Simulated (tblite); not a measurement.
Compound: C5H7ClF (doublet state).
Atom-mapped SMILES: `[F:1][C@@H:2]1[CH:3][CH2:4][C@@H:5]([Cl:6])[CH2:7]1` (hydrogens: H8 on C2; H9 on C3; H10, H11 on C4; H12 on C5; H13, H14 on C7)

Geometry (GFN2-xTB, Å), atoms numbered from 1 in this order:
```
atom  x, y, z in Å
F1    -1.7666    1.4316   -1.0282
C2    -0.9185    0.9244   -0.0436
C3     0.5040    1.1782   -0.3458
C4     1.3043   -0.0623   -0.2919
C5     0.3757   -1.0684    0.3926
Cl6    0.6035   -0.9735    2.1692
C7    -1.0308   -0.6041    0.0331
H8    -1.2586    1.4183    0.8810
H9     0.8823    2.1377   -0.6351
H10    1.5548   -0.4222   -1.3008
H11    2.2521    0.0638    0.2384
H12    0.5720   -2.1057    0.1223
H13   -1.7801   -0.9423    0.7456
H14   -1.2948   -0.9761   -0.9588
```

Calculated harmonic vibrations of the isolated species, GFN2-xTB (tblite), most abundant isotopes, no scaling. Errors from tens to a few hundred cm⁻¹ against measured bands are possible. One conformer, not necessarily the lowest. Open shells enter through the occupations alone, without spin polarisation, and single modes of such species can be off by tens of per cent.

Harmonic wavenumbers (cm⁻¹): 73.0, 115.9, 272.7, 315.9, 323.4, 397.0, 486.3, 599.8, 629.8, 717.7, 879.2, 897.3, 947.6, 978.3, 991.5, 999.9, 1075.4, 1091.4, 1100.2, 1147.7, 1206.4, 1216.2, 1227.4, 1246.9, 1273.4, 1286.4, 1312.6, 1430.7, 1456.1, 2825.3, 2842.5, 2950.2, 2973.1, 2990.1, 3027.6, 3173.0.

A = 4357, B = 1414, C = 1271 MHz; mass 121.022 u (most abundant isotopes); point group C1, symmetry number 1; spin multiplicity 2.

Task: Zero-point energy?

Result: Half the sum of the wavenumbers: 23239 cm⁻¹ = 66.44 kcal/mol.

Task: Entropy at 298.15 K, 1 bar (ideal gas, RRHO, classical rotation)?

Result: Translation 40.31, rotation 28.11, vibration 15.46, spin (R ln 2) 1.38: S = 85.3 cal/(mol K).

Task: And Cp and H(298.15 K) − H(0)?

Result: Cp = 27.55 cal/(mol K), of which vibrations give 19.60 (their classical limit is 36 R = 71.5); H(298.15 K) − H(0) = 4.99 kcal/mol without the zero-point energy, 2.62 from vibrations.

Task: How do the functions run with temperature in this model?

Result: 
```json
{"T (K)": "100", "S (cal/(mol K))": "64.8", "Cp (cal/(mol K))": "13.2", "H − H(0) (kcal/mol)": "1.02", "G − H(0) (kcal/mol)": "-5.45", "ln q(vib)": "0.68"}
{"T (K)": "200", "S (cal/(mol K))": "75.9", "Cp (cal/(mol K))": "19.9", "H − H(0) (kcal/mol)": "2.67", "G − H(0) (kcal/mol)": "-12.51", "ln q(vib)": "1.96"}
{"T (K)": "300", "S (cal/(mol K))": "85.4", "Cp (cal/(mol K))": "27.7", "H − H(0) (kcal/mol)": "5.04", "G − H(0) (kcal/mol)": "-20.59", "ln q(vib)": "3.38"}
{"T (K)": "500", "S (cal/(mol K))": "103.2", "Cp (cal/(mol K))": "42.3", "H − H(0) (kcal/mol)": "12.11", "G − H(0) (kcal/mol)": "-39.47", "ln q(vib)": "6.53"}
{"T (K)": "800", "S (cal/(mol K))": "126.2", "Cp (cal/(mol K))": "55.5", "H − H(0) (kcal/mol)": "26.99", "G − H(0) (kcal/mol)": "-74.00", "ln q(vib)": "11.47"}
{"T (K)": "1000", "S (cal/(mol K))": "139.2", "Cp (cal/(mol K))": "61.0", "H − H(0) (kcal/mol)": "38.68", "G − H(0) (kcal/mol)": "-100.57", "ln q(vib)": "14.65"}
```

q(vib) and H(0) count from the zero-point level.

Task: What must be added to the electronic energy to get the Gibbs energy at 298.15 K and 1 bar?

Result: ZPE + [H(298.15 K) − H(0)] − T·S = 66.44 + 4.99 − 25.42 = 46.01 kcal/mol.

Task: Blend soft modes into free rotors: weight 1/[1 + (100 cm⁻¹/ν̃)⁴] for the oscillator and the rest for a rotor with moment μB/(μ + B), μ = h/(8π²ν), B = 10⁻⁴⁴ kg m². What vibrational entropy results?

Result: 14.61 cal/(mol K) in place of 15.46, which changes −T·S at 298.15 K by +0.25 kcal/mol.

Task: Which modes carry the vibrational entropy at 298.15 K?

Result: 73.0 cm⁻¹: 4.07; 115.9 cm⁻¹: 3.17; 272.7 cm⁻¹: 1.58; 315.9 cm⁻¹: 1.33; 323.4 cm⁻¹: 1.29; 397.0 cm⁻¹: 0.97 cal/(mol K); the other 30 give 3.04 together.

Hindered rotation and anharmonicity are outside this model. Other conformers, if any are populated, would add a mixing term that is left out. The structure is chiral; the term R ln 2 for an equal mix with its mirror image is left out.

Cost: the GFN2-xTB harmonic vibrations run behind this (14 atoms in its input) needed 0.38 s of wall time on one thread of Arm Neoverse V1. The host was shared with other jobs, which can slow a run.
